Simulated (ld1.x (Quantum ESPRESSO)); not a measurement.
## Building the ultrasoft potential for tin (revPBE, scalar-relativistic).

```json
{"Element": "tin (Sn)", "Generator": "ld1.x (Quantum ESPRESSO) 7.5", "Type": "ultrasoft", "Functional": "revPBE", "Relativity": "scalar-relativistic", "Frozen core": "[Ar] 3d10", "Valence charge": "22", "Reference configuration": "4s2 4p6 4d10 5s2 5p2", "Partial waves": "4s (bound): rcut 1.10, rcutus 1.50 bohr; 5s (bound): rcut 1.10, rcutus 1.50 bohr; 4p (bound): rcut 1.20, rcutus 1.50 bohr; 5p (bound): rcut 1.20, rcutus 1.50 bohr; 4d (bound): rcut 1.15, rcutus 1.35 bohr; 4d channel at -1.3 Ry: rcut 1.15, rcutus 1.35 bohr", "Local potential": "all-electron potential smoothed inside 1.00 bohr (lloc = -1)", "Core correction": "Bessel-smoothed model core, default radius (core density twice the valence density)", "Augmentation charge": "built from norm-conserving waves at rcut, not smoothed further"}
```

Problem. Does the generator finish with these settings?

Solution. No. ld1.x (Quantum ESPRESSO) 7.5 stopped with "run_pseudo: Errors in PS-KS equation": the pseudo-atom solver did not find the valence states with the expected number of nodes, which is the usual sign of a ghost state. Before that it printed "Warning: n=2, l=0 expected 1 nodes, found 3".

Timing: the calculation behind this lasted 1.5 s of wall time on one thread (processor not recorded).
